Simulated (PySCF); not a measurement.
# Computed structure and properties of [NoO(OH)]−

System: [NoO(OH)]− (singlet); start: template (C1). Method: PySCF 2.14.0, RKS PBE0, No Stuttgart RSC 1997 with ECP60, O def2-SVP, H def2-SVP; non-relativistic Hamiltonian with scalar-relativistic core potentials where named; density fitting; no spin-orbit coupling.

Input of the relaxation:

```python
mol = gto.M(atom='''
No     0.02849    -0.00031    -0.09682
O      1.76979    -0.00031     0.68248
O     -2.04221    -0.00031     0.82988
H     -3.00181     0.09029     0.88898''',
    basis={'No': 'Stuttgart RSC 1997', 'O': 'def2-SVP', 'H': 'def2-SVP'},
    ecp={'No': 'Stuttgart RSC 1997'},
    charge=-1, spin=0)
mf = dft.RKS(mol, xc='PBE0')
mf.grids.atom_grid = (50, 194)  # f atoms: unpruned, at least (60, 302)
mf = mf.density_fit()  # fitting sets: No AutoAux, O def2-universal-JKFIT, H def2-universal-JKFIT
mf.conv_tol = 1e-08; mf.max_cycle = 55
mf.kernel(dm0)  # dm0: converged density of the start geometry
# quasi-Newton relaxation in Cartesian coordinates to a largest gradient under 0.00045 Eh/bohr, steps kept in the point group
```

Run from Python with OMP_NUM_THREADS=2; the lines above give its settings. Where DIIS fails, smearing, a level shift and second-order steps follow.
It took 2.8 min on 2 threads of Arm Neoverse V1, with other jobs on the host, from the converged density of the start.

Course of the relaxation:

```tsv
step	energy above end (eV)	largest force component within the symmetry (eV/Å)
0	0.4249	2.259
1	0.2632	0.609
2	0.2068	0.543
3	0.1921	0.540
4	0.1723	0.864
5	0.1560	0.749
6	0.1408	0.751
7	0.1226	0.670
19	0.0033	0.505
20	0.0017	0.135
21	0.0010	0.085
22	0.0001	0.082
23	0.0000	0.014
24	0.0000	0.007
```
(The steps between are left out.)

Relaxed geometry (Cs):

```xyz
4

No   -0.0944   -0.0549   -0.4196
O     1.1674    0.0449    1.0730
O    -2.1228    0.0151    0.3469
H    -2.1960    0.0842    1.3041
```

```csv
contact,Å
No1–O2 (O),1.957
No1–O3 (OH),2.170
```

On the finer grid (75, 302):

The HOMO is 0.24 eV and the LUMO is 1.39 eV. The dipole about the centre of mass is 5.00 D, the set of Mulliken populations of No1 outside the core potential is s 4.60, p 12.19, d 11.18, f 13.84 and the D3(BJ) dispersion energy (not in the energies) is -0.044 eV.

| atom | Mulliken (e) | Löwdin (e) | spin (e) |
| --- | --- | --- | --- |
| No1 | 0.19 | -0.10 | 0.00 |
| O2 | -0.70 | -0.53 | 0.00 |
| O3 | -0.62 | -0.39 | 0.00 |
| H4 | 0.13 | 0.03 | 0.00 |

The gap is small, and the closed shell wasn't tested for a lower spin-broken solution. The highest filled level lies above zero, as often for anions with such functionals and bases; it isn't the detachment energy.

A rough frequency check found all modes real, so this is a minimum.

Rigid scan of O along the line from its metal:

```
distance to O2 (Å)  energy (eV)
              1.66        1.498
              1.76        0.554
              1.86        0.116
              1.96        0.000
              2.06        0.085
              2.16        0.291
              2.26        0.567
              2.41        1.041
```

Taking off one OH (charge -1, singlet; the rest: singlet) in vacuum, both parts rigid, costs 4.50 eV; the small basis without counterpoise inflates it.

Rigid scan of OH along the line from its metal:

distance to O3 (Å), energy (eV) and a bar:
```
     1.87      0.823 ##########
     1.97      0.309 ####
     2.07      0.066 #
     2.17      0.000 
     2.27      0.049 #
     2.37      0.169 ##
     2.57      0.517 #######
     2.87      1.098 ##############
     3.27      1.768 ######################
     3.77      2.363 ##############################
```

One start shape was tried, so this needn't be the lowest isomer.

No other spin state of this charge was computed.
